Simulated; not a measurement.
Reactions of `C[O][GeH2][GaH2]`.

Computed with an electronic-structure code on PBE0-D4/def2-TZVP structures; ΔE is electronic, products minus reactants. CCSD(T)/CBS is the MP2 limit (def2-TZVPP, def2-QZVPP) plus CCSD(T) − MP2 in def2-TZVPP, frozen cores. This one scheme is used for every species, atoms too. For atomizations the MP2-based limit and the directly extrapolated one differ by several kJ/mol either way, and by 10 to 25 for some Ge, Se and Sn compounds, so smaller differences from it don't rank the levels. No spin–orbit coupling; open shells (•) take unrestricted orbitals. Spin–orbit coupling would lower the free atoms: a little for C, O; clearly for Ga, Ge. Bonds to Ga, Ge, Se are less sure, by a few kJ/mol each and by 10 to 20 or more in all where they break to atoms, as the def2 sets lack core-valence functions. Scalar relativity is left out up to krypton. One conformer a species, not always the lowest. Close contacts that the SMILES don't draw, and that count in the energies: Ga···O 2.20 Å in `O[Si](O)(O)[O][GaH2]`.

**Question.** Order these by ΔE at CCSD(T)/CBS, lowest first. (Best estimate.)
A. `C[O][GeH2][GaH2]` + `C#N` → `C[O][GeH2][C]#N` + `[GaH3]`
B. `C[O][GeH2][GaH2]` + `[CH3][AlH][SiH3]` → `[CH3][AlH][SiH2][GaH2]` + `C[O][GeH3]`
C. `C[O][GeH2][GaH2]` + `O[Si](O)(O)O` → `O[Si](O)(O)[O][GaH2]` + `C[O][GeH3]`
D. `C[O][GeH2][GaH2]` → C• + Ga• + Ge• + 7 H• + O•
E. `C[O][GeH2][GaH2]` → `[GaH3]` + `C[O][GeH]`
F. `C[O][GeH2][GaH2]` + CH₃OH → `C[O][GeH2][O]C` + `[GaH3]`
G. `C[O][GeH2][GaH2]` → `[GaH2]`• + `C[O][GeH2]`•
H. `C[O][GeH2][GaH2]` + H₂Se → `C[O][GeH2][SeH]` + `[GaH3]`

**Answer.** C (-0.67 eV), H (-0.35 eV), F (-0.10 eV), B (-0.01 eV), A (+0.15 eV), E (+1.36 eV), G (+3.14 eV), D (+34.57 eV).

Largest T1 diagnostic: 0.016, for `C[O][GeH]`.

Wall times of runs on species here (3 to 13 atoms): PBE0-D4/def2-TZVPP single point (16 runs), 0.3 to 14 s each on 2 to 4 threads, plus one NVIDIA H100 GPU for one of the runs; PBE0-D4/def2-TZVP vibrational analysis (14 runs), 3.6 s to 7.5 min each on 2 to 4 threads, plus one NVIDIA H100 GPU for one of the runs. They ran on various AMD EPYC and Arm Neoverse processors (where recorded). Some hosts and some GPUs were shared with other jobs. The program was a development build.
